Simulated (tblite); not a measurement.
Species: C₇H₁₀O₂.
Numbering: `[CH3:1][CH2:2][O:3][C:4]1=[CH:5][O:6][CH:7]=[CH:8][CH2:9]1` (hydrogens: H10, H11, H12 on C1; H13, H14 on C2; H15 on C5; H16 on C7; H17 on C8; H18, H19 on C9)

Cartesian coordinates in Å at the GFN2-xTB level; atoms count from 1:
```
atom  x, y, z in Å
C1    -3.2279   -0.3946    0.3983
C2    -1.9668    0.1983   -0.2106
O3    -0.8536   -0.4052    0.4152
C4     0.3949   -0.0221    0.0234
C5     0.6723    0.8838   -0.9106
O6     1.9499    1.2480   -1.2824
C7     2.9632    0.6226   -0.6327
C8     2.8177   -0.2935    0.3127
C9     1.4703   -0.7562    0.7837
H10   -3.2502   -0.2018    1.4673
H11   -3.2473   -1.4693    0.2394
H12   -4.1047    0.0507   -0.0631
H13   -1.9357    0.0047   -1.2920
H14   -1.9389    1.2853   -0.0517
H15   -0.0561    1.4349   -1.4810
H16    3.9212    0.9714   -0.9886
H17    3.6849   -0.7363    0.7732
H18    1.3460   -0.5751    1.8585
H19    1.3508   -1.8363    0.6333
```

Computed values, GFN2-xTB/tblite, gas phase, harmonic and unscaled. The method is semi-empirical: single wavenumbers can be off by several per cent or more. One conformer, not necessarily the lowest.

Question: How many normal modes are there?

Answer: 19 atoms, non-linear: 3N − 6 = 51.

Question: What is the point group of the computed structure, and how do the modes divide by symmetry?

Answer: Cs. The vibrations span 32 a′ + 19 a″.

Question: How many distinct wavenumbers does the calculation give?

Answer: 51: Cs has no degenerate species.

Question: How many fundamentals are allowed in the infrared by symmetry?

Answer: 51 of 51: in Cs every mode is allowed. All fundamentals are allowed in the Raman spectrum.

Question: Which of the modes above 1550 cm⁻¹ are stretches that can be named?

Answer: C=C 1728, 1746; sp3 C–H 2870, 2882, 2898, 2925, 3050, 3051, 3054; =C–H 3087, 3114, 3120 cm⁻¹.

Question: What thermal excitation has the softest real mode at 500 K?

Answer: θ = hcν̃/k = 61 K for 42.1 cm⁻¹, so N1/N0 = 0.89 and ⟨v⟩ = 1/(exp(θ/T) − 1) = 7.8.

Question: How are the modes spread over the spectrum?

Answer: 4 under 200 cm⁻¹; 8 from 200 to 600 cm⁻¹; 9 from 600 to 1000 cm⁻¹; 18 from 1000 to 1550 cm⁻¹; 2 from 1550 to 2000 cm⁻¹; 10 above 2600 cm⁻¹.

Hardware: Arm Neoverse V2, one thread, on a shared host. Cost: 0.5 s of wall time. The figure is for the frequency step alone.
